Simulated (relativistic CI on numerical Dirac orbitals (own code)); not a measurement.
## Line list: Electric-dipole lines, Fr⁸³⁺

Method of calculation: Dirac-Coulomb-Breit CI, separate exchange-only KLI orbitals for each configuration, a model potential for QED, unscaled Slater integrals (own radial code, finite nucleus).

Configurations in the expansion (outside the closed core 1s2): 2s², 2s2p, 2p², 2p3s, 2p3p, 2s3s, 2s3p, 2s3d, 2s4s, 2s4p, 2s4d, 2s4f, 2s5s, 2s5p, 3s², 2s5d, 2s5f, 2s5g, 3s3p, 3p². Levels of other configurations are missing.

| λ vac (Å) | Lower | Upper | A (s⁻¹) | log gf | S velocity/length |
| --- | --- | --- | --- | --- | --- |
| 0.7298 | 2s2p ³P°0 [2] | 2s3d ³D1 [21] | 2.16e+15 | -0.29 | 0.99 |
| 0.7312 | 2s2p ³P°1 [3] | 2s3d ³D2 [22] | 3.33e+15 | 0.13 | 0.99 |
| 0.8806 | 2s2p ³P°2 [5] | 2s3d ³D3 [25] | 3.28e+15 | 0.43 | 1.00 |
| 0.8860 | 2s2p ¹P°1 [6] | 2s3d ¹D2 [26] | 2.43e+15 | 0.15 | 0.99 |
| 2.4852 | 2s3p ³P°2 [19] | 2s4d ³D3 [43] | 3.46e+14 | 0.35 | 1.00 |
| 2.4861 | 2s3p ¹P°1 [20] | 2s4d ¹D2 [44] | 3.14e+14 | 0.16 | 1.00 |
| 2.4997 | 2s3d ³D1 [21] | 2s4f ³F°2 [46] | 6.06e+14 | 0.45 | 1.00 |
| 2.5028 | 2s3d ³D2 [22] | 2s4f ³F°3 [45] | 6.67e+14 | 0.64 | 1.00 |
| 2.5993 | 2s3d ³D3 [25] | 2s4f ³F°4 [47] | 6.88e+14 | 0.80 | 1.00 |
| 2.6134 | 2s3d ¹D2 [26] | 2s4f ¹F°3 [48] | 5.33e+14 | 0.58 | 1.00 |
| 5.3617 | 2s4p ³P°2 [39] | 2s5d ³D3 [57] | 7.09e+13 | 0.33 | 1.00 |
| 5.3862 | 2s4d ³D1 [41] | 2s5f ³F°2 [60] | 1.10e+14 | 0.38 | 1.00 |
| 5.3918 | 2s4d ³D2 [42] | 2s5f ³F°3 [59] | 1.21e+14 | 0.57 | 1.00 |
| 5.5728 | 2s4d ³D3 [43] | 2s5f ³F°4 [61] | 1.29e+14 | 0.73 | 1.00 |
| 5.5881 | 2s4d ¹D2 [44] | 2s5f ¹F°3 [63] | 1.23e+14 | 0.60 | 1.00 |
| 5.5952 | 2s4f ³F°3 [45] | 2s5g ³G4 [62] | 2.08e+14 | 0.94 | 1.00 |
| 5.5959 | 2s4f ³F°2 [46] | 2s5g ³G3 [64] | 1.99e+14 | 0.81 | 1.00 |
| 5.6807 | 2s4f ³F°4 [47] | 2s5g ³G5 [65] | 2.12e+14 | 1.05 | 1.00 |
| 5.6846 | 2s4f ¹F°3 [48] | 2s5g ¹G4 [66] | 2.06e+14 | 0.95 | 1.00 |
| 11.930 | 2s3s ³S1 [11] | 2s3p ³P°2 [19] | 7.69e+12 | -0.09 | 1.01 |

Terms are leading LS components. Brackets give the number of a level in order of energy, since labels repeat. The list gives strong lines, with weight on those to low levels, among the lowest 66 of 76 levels, so that lines to higher ones, which can be the strongest, are missing. Levels whose partners in the same complex of configurations lie outside the list can be far off, and so can their lines. Rates are taken at the computed energies, electric ones in the length gauge. A velocity-to-length ratio far from 1 marks an uncertain rate.

At this charge energies of transitions that change n are usually good to better than 1 %, and those within a shell (Δn = 0) to a few per cent.

LS names give the leading component of a level, which can be under half, so a name can repeat, a term be missing and a line seem to break the LS rules.

The run behind this took 1.9 s (wall time) on one thread (processor not recorded).
